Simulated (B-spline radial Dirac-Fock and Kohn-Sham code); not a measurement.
**Binding energies of No⁶⁷⁺**

System: nobelium as No⁶⁷⁺, configuration [Ar] 3d10 4s2 4p5; nuclear rms radius 5.8989 fm (A = 259).

The computed values come from an atomic code on a B-spline grid: Dirac-Fock (average of configuration) total-energy differences with a finite nucleus, the Breit interaction including its frequency dependence, and self-energy and vacuum-polarisation corrections. No correlation. Energies are counted from the vacuum level. Subshells whose hole state is unreliable or did not converge are left out.

All terms are in eV, carry their sign (relaxation lowers the binding energy) and add up to the binding energy; ⟨r⟩ is the mean radius of the orbital in the initial state.

```
  subshell  −ε (Koopmans)  relaxation    Breit  self-energy  vacuum polarisation  binding energy  ⟨r⟩ (bohr)
    K (1s)       154702.7      -70.40  -696.86      -527.53               155.28        153563.2       0.012
   L1 (2s)        33740.2      -26.45   -93.52       -93.45                27.08         33553.9       0.048
L2 (2p1/2)        32786.1      -32.52  -152.78       -13.81                 4.70         32591.7       0.038
   M1 (3s)        11851.0       -5.80   -21.41       -22.69                 6.66         11807.7       0.123
M2 (3p1/2)        11426.3       -6.89   -34.39        -4.05                 1.30         11382.3       0.115
M4 (3d3/2)         9185.0       -6.94   -15.09         1.17                -0.27          9163.9       0.115
M5 (3d5/2)         8878.7       -6.18   -10.36         0.44                -0.25          8862.4       0.121
   N1 (4s)         5696.4       -0.73    -7.32        -7.65                 2.25          5682.9       0.247
 N2,3 (4p)         5129.4       -0.72    -7.37        -1.07                 0.10          5120.3       0.269
```

For the deepest level, K (1s), the Breit terms make up -0.454 % of the binding energy, QED -0.242 % and orbital relaxation -0.046 %.

Spin-orbit splittings: 3d 301.5 eV.

Going to the tabulated ground configuration of the next ion removes an electron from N2,3 (4p), computed at 5120.3 eV. NIST lists 4930 ± 40 eV as the ionisation energy of this species (theoretical), -190.31 eV from the computed value. Where a p, d or f shell is open in either ion the computed value averages over both j values and all terms, while the table refers to the lowest levels; that difference holds spin-orbit splitting (largest in heavy or highly charged ions), term energies where several electrons share open shells, and correlation, and it can reach 10 % or more.
